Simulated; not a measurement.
All-electron atom: Kr3+ in [Ar] 3d10 4p3 4d2 (not the ground configuration).

All-electron calculation, Dirac Kohn-Sham, exchange-only B88, spin-unpolarised, spherical densities, point nucleus; open shells fill j = l - 1/2 first. Program: a radial shooting solver on a logarithmic mesh with Libxc functionals.

Energy parts (hartree):
| part | energy |
|---|---|
| total | -2783.73958 |
| kinetic | 2860.33177 |
| electron-nucleus | -6671.91099 |
| Hartree | 1121.62901 |
| exchange | -93.78937 |

Orbitals (lengths in bohr, moments of r in powers of bohr; r(90%) holds 90 % of the orbital's charge):
orbital  occ.  eigenvalue (hartree)  r(90%)     <r^2>      <r>  small-component weight
1s1/2       2             -522.1096  0.0742  0.002318  0.04148                1.71e-02
2s1/2       2             -70.29333   0.284   0.03964   0.1832                3.39e-03
2p1/2       2             -63.71329   0.257   0.03037   0.1573                3.39e-03
2p3/2       4             -61.73249   0.263   0.03180   0.1613                3.31e-03
3s1/2       2             -11.46299   0.788    0.3225   0.5297                8.32e-04
3p1/2       2              -9.13712   0.812    0.3317   0.5325                7.81e-04
3p3/2       4              -8.84488   0.827    0.3446   0.5428                7.58e-04
3d3/2       4              -4.78378   0.897    0.3700   0.5491                6.42e-04
3d5/2       6              -4.73541   0.903    0.3750   0.5529                6.35e-04
4p1/2       2              -1.75506    2.35     2.889    1.593                1.34e-04
4p3/2       1              -1.71878    2.38     2.981    1.619                1.31e-04
4d3/2       2              -0.90484    3.31     5.546    2.191                7.62e-05
4d5/2       0              -0.90112    3.33     5.591    2.200                7.57e-05

The highest occupied level is 4d3/2 at -24.622 eV. Summed over all electrons, <r^2> = 26.54 bohr^2, which gives a Langevin (diamagnetic) susceptibility term of -21 x 10^-6 cm^3/mol. The density falls to 0.001 e/bohr^3 at r = 3.77 bohr.

Cost: the run behind this needed 0.12 s of wall time on one thread (processor not recorded).
